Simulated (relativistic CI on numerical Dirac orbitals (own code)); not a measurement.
# Slater and spin-orbit integrals, Ts112+

These numbers are calculated, not measured: Dirac-Coulomb-Breit CI, KLI orbitals optimised for each configuration, model QED, unscaled Slater integrals (own radial code, finite nucleus).

Slater integrals F^k, G^k are unscaled and averaged over j, outside the closed core 1s2; ζ comes from projecting the Hamiltonian with its Breit term on Σ l·s of the shell.

- 2s²2p: ζ(2p) = 7.9673e+07 cm⁻¹; <r>(2p) = 0.03606, <r^2>(2p) = 0.001661 (bohr units).
- 2s2p²: F^2(2p,2p) = 2.4066e+06, G^1(2s,2p) = 2.8375e+06, ζ(2p) = 7.9721e+07 cm⁻¹; <r>(2s) = 0.03581, <r^2>(2s) = 0.001592, <r>(2p) = 0.03606, <r^2>(2p) = 0.001661 (bohr units).
- 2p³: F^2(2p,2p) = 2.4054e+06, ζ(2p) = 7.977e+07 cm⁻¹; <r>(2p) = 0.03608, <r^2>(2p) = 0.001663 (bohr units).

Averages of the first 10 configurations, taken without configuration mixing, which lowers the lowest level and can move excited configurations by several eV; other configurations of the list can lie among them:

```tsv
Configuration	Parity	States	Average energy above the lowest level (eV)
2s²2p	odd	6	9870.4
2s2p²	even	30	20064.3
2p³	odd	20	30386.3
2s²3s	even	2	35641.1
2s²3p	odd	6	38678.3
2s²3d	even	10	40720.9
2p²3s	even	30	56100.0
2s2p3s	odd	24	45806.3
2p²3p	odd	90	59102.1
2s²4s	even	2	47389.1
```

Timing: the run behind this took 0.39 s of wall time on one thread (processor not recorded).
